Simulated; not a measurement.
Consider the formal exchange of groups at a C–C bond: `CC(C)(C)OC(C)(C)C` + `Cl[SiH]1CN1` → `C[Si]1(Cl)CN1` + `CC(C)OC(C)(C)C`.

Gas-phase electronic energies from the program, PBE0-D4/def2-TZVP geometries. CCSD(T)/CBS adds triple-zeta CCSD(T) − MP2 to the extrapolated MP2 energy (def2 sets, frozen cores). Functionals use def2-TZVPP. B3LYP here is the variant with VWN-RPA as its local correlation; programs differ in this. Each species was taken in one conformer, which may not be the lowest.

`CC(C)(C)OC(C)(C)C`:

Z-matrix (Å, degrees):
```
C
C 1 1.524
H 1 1.092 2 110.9
H 1 1.092 2 110.2 3 120.5
H 1 1.092 2 110.0 3 -120.3
C 2 1.524 1 108.9 3 -60.5
C 2 1.528 1 108.8 3 59.8
O 2 1.427 1 102.5 3 177.8
H 6 1.093 2 109.0 1 59.0
H 6 1.091 2 112.5 1 177.9
H 6 1.091 2 111.0 1 -59.9
H 7 1.093 2 109.9 1 -53.6
H 7 1.089 2 112.5 1 -173.6
H 7 1.092 2 109.8 1 65.4
C 8 1.427 2 126.8 1 164.2
C 15 1.524 8 102.5 2 164.2
C 15 1.524 8 114.5 2 46.4
C 15 1.528 8 111.4 2 -79.7
H 16 1.092 15 110.2 8 -61.6
H 16 1.092 15 110.8 8 177.8
H 16 1.092 15 110.0 8 57.6
H 17 1.091 15 111.0 8 54.2
H 17 1.093 15 109.0 8 173.1
H 17 1.091 15 112.4 8 -68.0
H 18 1.093 15 109.9 8 -165.9
H 18 1.089 15 112.5 8 74.2
H 18 1.092 15 109.8 8 -46.9
```

`Cl[SiH]1CN1`:

```xyz
8

Cl    2.029    1.053   -1.134
Si    0.158    0.267   -0.883
C    -0.142   -0.799    0.561
N    -0.752    0.578    0.508
H    -0.516    0.246   -2.190
H    -0.866   -1.610    0.609
H     0.698   -0.936    1.242
H    -0.609    1.201    1.286
```

`C[Si]1(Cl)CN1`:

Z-matrix (Å, degrees):
```
C
Si 1 1.850
H 1 1.092 2 109.9
H 1 1.092 2 110.8 3 -120.4
H 1 1.092 2 110.4 3 120.0
Cl 2 2.046 1 109.5 3 177.1
C 2 1.820 1 123.4 3 21.4
N 2 1.693 1 123.6 3 -40.3
H 7 1.091 2 118.1 1 -2.1
H 7 1.088 2 124.3 1 151.2
H 8 1.007 2 132.3 1 -2.7
```

`CC(C)OC(C)(C)C`:

Z-matrix (Å, degrees):
```
C
C 1 1.517
H 1 1.092 2 110.8
H 1 1.093 2 111.0 3 -120.7
H 1 1.093 2 109.9 3 119.4
O 2 1.419 1 108.8 3 -61.0
C 2 1.517 1 112.0 3 178.7
H 2 1.096 1 108.6 3 58.7
C 6 1.426 2 118.5 1 118.8
H 7 1.093 2 111.0 1 -58.0
H 7 1.093 2 109.9 1 61.9
H 7 1.092 2 110.8 1 -178.7
C 9 1.525 6 111.1 2 61.9
C 9 1.525 6 111.1 2 -61.9
C 9 1.519 6 103.9 2 -180.0
H 13 1.092 9 110.3 6 175.7
H 13 1.093 9 111.9 6 -64.7
H 13 1.092 9 110.2 6 56.1
H 14 1.092 9 110.2 6 -56.1
H 14 1.092 9 110.3 6 -175.7
H 14 1.092 9 111.9 6 64.7
H 15 1.092 9 110.1 6 59.7
H 15 1.092 9 110.1 6 -59.7
H 15 1.092 9 110.8 6 -180.0
```

CCSD(T)/CBS gives -0.61 eV.

(1) Another level gave -0.68 eV. Which?
A. RPA@PBE/def2-TZVPP
B. PBE0-D4/def2-TZVPP
C. B3LYP/def2-TZVPP
D. SCS-MP2/def2-TZVPP

Largest T1 diagnostic among the species: 0.011.

Answers

(1) B. PBE0-D4 -0.68, SCS-MP2/def2-TZVPP -0.61, B3LYP -0.73, RPA@PBE/def2-TZVPP -0.55 eV.

At CCSD(T), def2-SVP lies +0.14 eV from the extrapolated value and def2-TZVPP +0.01 eV. In def2-TZVPP, CCSD(T) changes the Hartree–Fock value by +0.15 eV (the triples alone add +0.02 eV) and MP2 changes it by +0.14 eV. The D4 term adds +0.07 eV with B3LYP and +0.04 eV with PBE0; it sums over pairs of atoms, weighted by their polarisabilities, and B3LYP, whose exchange is more repulsive, gets the larger term.

CCSD(T)/CBS has its own doubt, a few kJ/mol and more with outer-core shells, so smaller differences from it don't rank the levels.

Wall times of runs on species here (8 to 27 atoms): PBE0-D4/def2-TZVPP single point (4 runs), 3 to 8 s each on 2 to 5 threads, plus one NVIDIA H100 GPU for 2 of the runs; CCSD(T)/def2-SVP single point (4 runs), 2.9 to 13 s each on 2 to 5 threads, plus one NVIDIA H100 GPU for 2 of the runs; PBE0-D4/def2-TZVP relaxation (4 runs), 17 to 39 s each on 2 to 5 threads, plus one NVIDIA H100 GPU for 2 of the runs; CCSD(T)/def2-TZVPP single point (4 runs), 52 s to 2.1 min each on 2 to 5 threads, plus one NVIDIA H100 GPU for 2 of the runs; PBE0-D4/def2-TZVP vibrational analysis (2 runs), 2.3 to 2.6 min each on 2 to 4 threads. They ran on various AMD EPYC and Intel Xeon processors. The hosts and some GPUs were shared, and the program was a development build.
